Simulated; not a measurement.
Values are calculated unless marked as measured or tabulated.
The molybdenum ion Mo3+, configuration [Kr] 4d3. Level of theory: Dirac Kohn-Sham, BLYP, spin-unpolarised, spherical densities, point nucleus; open shells fill j = l - 1/2 first (a radial shooting solver on a logarithmic mesh with Libxc functionals).

Normalised radial functions P(r) = r R(r) (large component), r in bohr:

r	4p1/2	5s1/2
0.002783	0.0046	0.0345
0.003683	0.0071	0.0433
0.004873	0.0110	0.0535
0.006447	0.0172	0.0649
0.008599	0.0274	0.0770
0.01138	0.0428	0.0875
0.01505	0.0661	0.0940
0.01992	0.1002	0.0924
0.02657	0.1492	0.0771
0.03515	0.2102	0.0437
0.04651	0.2782	-0.0096
0.06154	0.3355	-0.0763
0.08207	0.3492	-0.1377
0.1086	0.2746	-0.1558
0.1437	0.0824	-0.0990
0.1901	-0.2038	0.0349
0.2536	-0.4763	0.1885
0.3355	-0.5360	0.2368
0.4439	-0.2646	0.1008
0.5873	0.2731	-0.1674
0.7771	0.8077	-0.3686
1.036	1.0426	-0.2903
1.371	0.8763	0.0787
1.815	0.5136	0.5084
2.401	0.2055	0.7165
3.202	0.0497	0.5934
4.237	0.0069	0.3048
5.606	0.0004	0.0904
7.418	0.0000	0.0138

4p1/2: eigenvalue -71.517 eV, 2 radial nodes at r = 0.157, 0.515 bohr, <r> = 1.19 bohr, 90 % of the charge inside 1.76 bohr. 5s1/2 (empty): eigenvalue -26.927 eV, 4 radial nodes at r = 0.0445, 0.178, 0.497, 1.30 bohr, <r> = 2.71 bohr, 90 % of the charge inside 3.87 bohr.

Cost: the run behind this took 0.17 s of wall time on one thread (processor not recorded).
